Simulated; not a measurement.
One change: `ClC1=CB1` becomes `FC1=C(Cl)B1`.

PBE0-D4/def2-TZVP geometries, multiplicity 1.

```json
{"property": "HOMO–LUMO gap (ωB97M-V/def2-TZVPP) / eV", "`ClC1=CB1`": "12.08"}
{"property": "ideal-gas entropy at 298 K and 1 bar (rigid rotor, harmonic PBE0-D4/def2-TZVP) / J/(mol·K)", "`ClC1=CB1`": "279"}
{"property": "size of the dipole moment (PBE/def2-TZVPP) / D", "`ClC1=CB1`": "0.93"}
{"property": "size of the dipole moment (ωB97M-V/def2-TZVPP) / D", "`ClC1=CB1`": "0.97"}
{"property": "HOMO energy (PBE/def2-TZVPP) / eV", "`ClC1=CB1`": "-6.78"}
{"property": "HOMO–LUMO gap (PBE/def2-TZVPP) / eV", "`ClC1=CB1`": "5.21"}
```

**Question.** What does the change do to each property? (An estimate is asked.)

**Answer.** The calculation gave: 
```csv
property,`FC1=C(Cl)B1`,shift
HOMO–LUMO gap (ωB97M-V/def2-TZVPP) / eV,12.36,0.28
"ideal-gas entropy at 298 K and 1 bar (rigid rotor, harmonic PBE0-D4/def2-TZVP) / J/(mol·K)",300,21
size of the dipole moment (PBE/def2-TZVPP) / D,0.27,-0.66
size of the dipole moment (ωB97M-V/def2-TZVPP) / D,0.46,-0.51
HOMO energy (PBE/def2-TZVPP) / eV,-7.17,-0.39
HOMO–LUMO gap (PBE/def2-TZVPP) / eV,5.76,0.55
```

With PBE0 the HOMO falls by 0.48 eV and the LUMO rises by 0.06 eV, so the gap widens by about 0.54 eV. PBE moves the HOMO by -0.39 eV and ωB97M-V by -0.49 eV. Dipoles are sizes alone; their direction can turn.

Positive LUMOs are unbound, so they and the gaps depend on the basis.

Wall times of runs on species here (6 atoms): PBE0-D4/def2-TZVPP single point (2 runs), 1.8 to 2.7 s each; B97M-V/def2-TZVPP single point (2 runs), 6 to 8.5 s each; wB97M-V/def2-TZVPP single point (2 runs), 6.5 to 10 s each; PBE0-D4/def2-TZVP relaxation (2 runs), 14 to 24 s each; PBE0-D4/def2-TZVP vibrational analysis (2 runs), 34 to 90 s each. They ran on 2 threads of Arm Neoverse V1 or Arm Neoverse V2. The hosts were shared, and the program was a development build.
